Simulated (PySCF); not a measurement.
Molecule: SMILES C/C=C/c1c[nH]cn1, C$_{6}$H$_{8}$N$_{2}$.

Bonds (- single, = double, # triple, : aromatic): C1-C2, C2=C3, C3-C4, C4:C5, C5:N6, N6:C7, C7:N8, N8:C4. C1 carries H9, H10, H11; C2 carries H12; C3 carries H13; C5 carries H14; N6 carries H15; C7 carries H16. Stereochemistry as in C/C=C/c1c[nH]cn1.

Frames of a GFN2-xTB Langevin trajectory at 200 K; GIAO PBE0/pcSseg-1 shieldings in PySCF, gas phase, non-relativistic; equivalent atoms averaged within each frame.

Chemical shifts δ = σref − σ; $^{13}$C (186.93 ppm) and $^{1}$H (31.72 ppm) against TMS; $^{15}$N (267.73 ppm) against NH3, all at this level. The references are static minima.

Question: How do the shifts (ppm) fluctuate along the trajectory?

Answer: 
```tsv
time (fs)	C4	C2	C7	C3	C5	C1	N8	N6	H12	H14
250	164.6	137.1	133.1	128.2	118.3	25.0	313.1	164.5	7.99	7.26
425	152.0	143.0	130.8	129.8	105.7	23.8	298.1	159.4	8.02	6.35
625	158.0	126.4	144.8	124.8	114.5	14.2	306.3	163.2	7.09	6.75
800	151.6	139.2	145.7	125.1	109.9	20.5	304.1	175.3	7.36	6.63
1000	151.5	141.5	139.8	127.6	109.4	22.9	303.5	169.2	7.47	6.37
mean of frames	155.5	137.5	138.8	127.1	111.5	21.3	305.0	166.4	7.58	6.67
standard deviation	5.8	6.6	6.7	2.1	4.9	4.3	5.4	6.1	0.41	0.37
```

5 frames give an uncertainty of the mean of about the standard deviation over 2.2 at best, since frames this close in time may not be independent; classical motion lacks zero-point vibration, and the reference would need the same averaging.

Time and hardware: 5 timed runs behind this (PBE0/pcSseg-1 NMR shielding; inputs of 16 atoms) needed 19 s of wall time each, on one thread of Arm Neoverse V1. The hosts were shared with other jobs, which can slow a run.
